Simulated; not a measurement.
An input meant for the cluster Be2Te2 (charge 0, singlet).

```yaml
crystal:
  periodic: [false, false, false]
  atoms:
    - {symbol: Be, position_ang: [0.523987, -0.104917, -0.896456]}
    - {symbol: Be, position_ang: [-0.523979, 0.104902, 0.896461]}
    - {symbol: Te, position_ang: [-1.564534, -0.973028, -0.800591]}
    - {symbol: Te, position_ang: [1.564525, 0.973052, 0.800585]}
basis:
  gaussian: {orbitals: x2c-TZVPPall}
magnetization: {spin_polarized: true, initial_magnetization: 0}
hamiltonian: {xc: {name: TPSS}}
output: {forces: true}
```

```sh
$ dft run in.yaml --threads 4 --pin off --events-out ev --progress --plain --max-ram 3916MiB
```

Shortened log:

```
Error: YAML parse error: error: line 11 column 19: hamiltonian.xc: no functional is named "TPSS"; the names, which are not case-sensitive, are SVWN5, SPW92, PBE, PBE0, PBEsol, revPBE, revPBE0, RPBE, rPW86-PBE, HSE06, wPBEh, LC-wPBE, HISS, HF, BLYP, B3LYP, B3LYP5, BHLYP, CAM-B3LYP, r2SCAN, r2SCANh, r2SCAN0, r2SCAN50, B97, wB97, wB97X, wB97X-V, B97M-V, wB97M-V, B2PLYP, B2GP-PLYP, PBE0-DH, PBE-QIDH
 9 |   gaussian: {orbitals: x2c-TZVPPall}
10 | magnetization: {spin_polarized: true, initial_magnetization: 0}
11 | hamiltonian: {xc: {name: TPSS}}
12 | output: {forces: true}
```

In this input the method's name isn't one that the program takes here. The program refused the input.

Timing: the run behind this (4 atoms in its input) lasted 0.05 s of wall time on 4 threads of Arm Neoverse V1. The host was shared, so the time is rough. The program was a development build.
